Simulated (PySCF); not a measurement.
C3H12AsIn, charge +1, doublet, at a GFN2-xTB geometry (such geometries of metal compounds can be far from the true shape) (a state made from the parent by changing its charge; the spin is typed, not shown lowest) (all electrons, no relativity), with bond 4-2 at 2.0 times its length; B3LYP/3-21G in PySCF.

Input for PySCF:
```python
from pyscf import gto, scf, dft

mol = gto.Mole()
mol.atom = '''
    In   -0.017698    0.367594    0.897751
    C     2.187991    1.169773    0.701225
    H     2.762106    0.423791    1.239998
    H     2.267186    3.132330    1.622250
    H     2.396088    1.186122   -0.364088
    C    -0.985821   -1.250846    2.094302
    H    -1.956853   -1.468558    1.649326
    H    -1.108155   -0.916132    3.123500
    H    -0.342769   -2.130235    2.057625
    C    -0.683938    2.395367   -0.096893
    H    -0.511777    3.179738    0.632334
    H    -1.737406    2.223779   -0.292083
    H    -0.091215    2.511458   -0.998829
    As   -0.103554   -1.052525   -1.838750
    H     0.554745   -2.352965   -2.132010
    H     0.363863   -0.469211   -3.128252
    H    -1.381137   -1.503349   -2.452116
'''
mol.basis = '3-21g'
mol.charge = 1
mol.spin = 1
mol.verbose = 4
mol.build()

mf = dft.UKS(mol)
mf.xc = 'b3lyp'
mf.level_shift = 0.5
mf.max_cycle = 100
mf.kernel()
```

Q: Predict the main parts of the log of this PySCF run.

A: 
```
PySCF version 2.14.0

[INPUT] verbose = 4
[INPUT] num. atoms = 17
[INPUT] num. electrons = 111
[INPUT] charge = 1
[INPUT] spin (= nelec alpha-beta = 2S) = 1
[INPUT] symmetry False subgroup None
[INPUT] Mole.unit = angstrom
[INPUT] Symbol           X                Y                Z      unit          X                Y                Z       unit  Magmom
[...]
nuclear repulsion = 797.410740124789
number of shells = 62
number of NR pGTOs = 216
number of NR cGTOs = 104
basis = 3-21g
ecp = {}

******** <class 'pyscf.dft.uks.UKS'> ********
method = UKS
initial guess = minao
damping factor = 0
level_shift factor = 0.5
DIIS = <class 'pyscf.scf.diis.CDIIS'>
diis_start_cycle = 1
diis_space = 8
diis_damp = 0
SCF conv_tol = 1e-09
SCF conv_tol_grad = None
SCF max_cycles = 100
direct_scf = True
direct_scf_tol = 1e-13
number electrons alpha = 56  beta = 55
XC library pyscf.dft.libxc version 7.1.2
    S. Lehtola, C. Steigemann, M. J. T. Oliveira, and M. A. L. Marques,  SoftwareX 7, 1–5 (2018)
XC functionals = b3lyp
    P. J. Stephens, F. J. Devlin, C. F. Chabalowski, and M. J. Frisch,  J. Phys. Chem. 98, 11623 (1994)
radial grids:
    Treutler-Ahlrichs [JCP 102, 346 (1995); DOI:10.1063/1.469408] (M4) radial grids

becke partition: Becke, JCP 88, 2547 (1988); DOI:10.1063/1.454033
pruning grids: <function nwchem_prune>
grids dens level: 3
symmetrized grids: False
atomic radii adjust function: <function treutler_atomic_radii_adjust>
small_rho_cutoff = 0
Set gradient conv threshold to 3.16228e-05
tot grids = 202352
init E= -8048.99869366915

cycle= 1 E= -8062.73806517038  delta_E= -13.7  |g|= 0.281  |ddm|=  2.3
cycle= 2 E= -8062.79665791319  delta_E= -0.0586  |g|= 0.128  |ddm|=  0.4
cycle= 3 E= -8062.80929929173  delta_E= -0.0126  |g|= 0.0385  |ddm|= 0.155
cycle= 4 E= -8062.8116058206  delta_E= -0.00231  |g|= 0.0218  |ddm|= 0.0716
cycle= 5 E= -8062.8124708197  delta_E= -0.000865  |g|= 0.0135  |ddm|= 0.0427
cycle= 6 E= -8062.81285405026  delta_E= -0.000383  |g|= 0.0088  |ddm|= 0.0274
cycle= 7 E= -8062.81305134959  delta_E= -0.000197  |g|= 0.00629  |ddm|= 0.0191
cycle= 8 E= -8062.81317544336  delta_E= -0.000124  |g|= 0.00505  |ddm|= 0.0145
cycle= 9 E= -8062.81326297429  delta_E= -8.75e-05  |g|= 0.00439  |ddm|= 0.0113
cycle= 10 E= -8062.81334194337  delta_E= -7.9e-05  |g|= 0.00411  |ddm|= 0.0104
cycle= 11 E= -8062.81339791367  delta_E= -5.6e-05  |g|= 0.00397  |ddm|= 0.00766
cycle= 12 E= -8062.81343522395  delta_E= -3.73e-05  |g|= 0.00394  |ddm|= 0.00556
[...]
cycle= 36 E= -8062.81319278023  delta_E= 2.53e-05  |g|= 0.00281  |ddm|= 0.0102
cycle= 37 E= -8062.81317691765  delta_E= 1.59e-05  |g|= 0.00234  |ddm|= 0.00855
cycle= 38 E= -8062.81316714666  delta_E= 9.77e-06  |g|= 0.00196  |ddm|= 0.00693
cycle= 39 E= -8062.81315925809  delta_E= 7.89e-06  |g|= 0.00169  |ddm|= 0.00686
cycle= 40 E= -8062.81315548644  delta_E= 3.77e-06  |g|= 0.0014  |ddm|= 0.00548
cycle= 41 E= -8062.81315399941  delta_E= 1.49e-06  |g|= 0.00111  |ddm|= 0.00416
cycle= 42 E= -8062.81315338652  delta_E= 6.13e-07  |g|= 0.00088  |ddm|= 0.00331
cycle= 43 E= -8062.81315320231  delta_E= 1.84e-07  |g|= 0.000686  |ddm|= 0.0027
cycle= 44 E= -8062.81315327332  delta_E= -7.1e-08  |g|= 0.000528  |ddm|= 0.00211
cycle= 45 E= -8062.81315341099  delta_E= -1.38e-07  |g|= 0.000424  |ddm|= 0.00173
cycle= 46 E= -8062.81315360894  delta_E= -1.98e-07  |g|= 0.000335  |ddm|= 0.00142
cycle= 47 E= -8062.81315381625  delta_E= -2.07e-07  |g|= 0.000283  |ddm|= 0.00125
cycle= 48 E= -8062.81315403776  delta_E= -2.22e-07  |g|= 0.000238  |ddm|= 0.00103
cycle= 49 E= -8062.81315424059  delta_E= -2.03e-07  |g|= 0.000202  |ddm|= 0.0008
cycle= 50 E= -8062.81315437938  delta_E= -1.39e-07  |g|= 0.000165  |ddm|= 0.000494
cycle= 51 E= -8062.81315437924  delta_E= 1.35e-10  |g|= 0.00014  |ddm|= 0.000313
cycle= 52 E= -8062.81315433864  delta_E= 4.06e-08  |g|= 0.000137  |ddm|= 0.000331
cycle= 53 E= -8062.81315426008  delta_E= 7.86e-08  |g|= 0.000142  |ddm|= 0.000513
cycle= 54 E= -8062.81315420788  delta_E= 5.22e-08  |g|= 0.000128  |ddm|= 0.000432
cycle= 55 E= -8062.81315415635  delta_E= 5.15e-08  |g|= 0.000124  |ddm|= 0.00049
cycle= 56 E= -8062.81315413752  delta_E= 1.88e-08  |g|= 9.57e-05  |ddm|= 0.000331
cycle= 57 E= -8062.81315412571  delta_E= 1.18e-08  |g|= 7.76e-05  |ddm|= 0.000261
cycle= 58 E= -8062.81315411744  delta_E= 8.27e-09  |g|= 6.48e-05  |ddm|= 0.00022
cycle= 59 E= -8062.81315411147  delta_E= 5.96e-09  |g|= 5.46e-05  |ddm|= 0.000196
cycle= 60 E= -8062.81315410801  delta_E= 3.46e-09  |g|= 4.59e-05  |ddm|= 0.000161
cycle= 61 E= -8062.81315410434  delta_E= 3.67e-09  |g|= 4.2e-05  |ddm|= 0.000173
cycle= 62 E= -8062.81315410291  delta_E= 1.43e-09  |g|= 3.5e-05  |ddm|= 0.000133
cycle= 63 E= -8062.81315410209  delta_E= 8.19e-10  |g|= 2.91e-05  |ddm|= 0.000124
Extra cycle  E= -8062.81315410525  delta_E= -3.16e-09  |g|= 2e-05  |ddm|= 0.000127
converged SCF energy = -8062.81315410525  <S^2> = 0.77419201  2S+1 = 2.0240474
```
